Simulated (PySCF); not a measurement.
Predicted microwave data (PBE0/pcSseg-1 in PySCF (dipole) on a GFN2-xTB geometry, gas phase) for one isomer of C6H4N2O:

```
Rotational constants : A = 2446, B = 1081, C = 1029 MHz
Dipole components    : |μa| = 1.16 D, |μb| = 3.01 D, |μc| = 3.21 D
Inertial defect      : -183.20 u·Å²
κ                    : -0.93
```

Task: Which candidate fits, each taken in the one conformer that was computed?
A. `[CH2:1]=[N:2][c:3]1[o:4][cH:5][cH:6][c:7]1[C:8]#[N:9]` with C1–N2–C3–O4 0°
B. `c1[n+]([O-])cccc1C#N`
C. `[CH:1]#[C:2][C:3](=[O:4])/[N:5]=[C:6](/[CH3:7])[C:8]#[N:9]` with C2–C3–N5–C6 -101°
D. `[CH2:1]=[C:2]([C:3]#[C:4][C:5]#[N:6])[NH:7][CH:8]=[O:9]` with C1–C2–N7–C8 179°, C2–N7–C8–O9 0°

Result: C. It is C#CC(=O)/N=C(/C)C#N, a near-prolate asymmetric top, point group C1. The candidates at the same level (rigid rotor, commonest isotopes):

| SMILES | A (MHz) | B (MHz) | C (MHz) | μa (D) | μb (D) | μc (D) | Δ (u·Å²) | point group | rotor |
| --- | --- | --- | --- | --- | --- | --- | --- | --- | --- |
| C#CC(=O)/N=C(/C)C#N | 2446 | 1081 | 1029 | 1.16 | 3.01 | 3.21 | -183.20 | C1 | near-prolate asymmetric top |
| C=C(C#CC#N)NC=O | 2844 | 1005 | 742.8 | 7.36 | 2.77 | 0.00 | 0.00 | Cs | asymmetric top |
| N#Cc1ccc[n+]([O-])c1 | 3622 | 1266 | 938.3 | 1.39 | 3.86 | 0.00 | 0.00 | Cs | asymmetric top |
| C=Nc1occc1C#N | 2414 | 1667 | 986.0 | 4.49 | 3.20 | 0.00 | 0.00 | Cs | asymmetric top |

`N#Cc1ccc[n+]([O-])c1` has A 48 % too high; `C=C(C#CC#N)NC=O` has C 28 % too low; `C=Nc1occc1C#N` has B 54 % too high. No structure here is proved a minimum.

Run times: 4 timed runs behind this (PBE0/pcSseg-1 NMR shielding; inputs of 13 atoms) needed 22 to 99 s of wall time each, on one thread of various Arm Neoverse and Intel Xeon processors. The hosts were shared with other jobs.
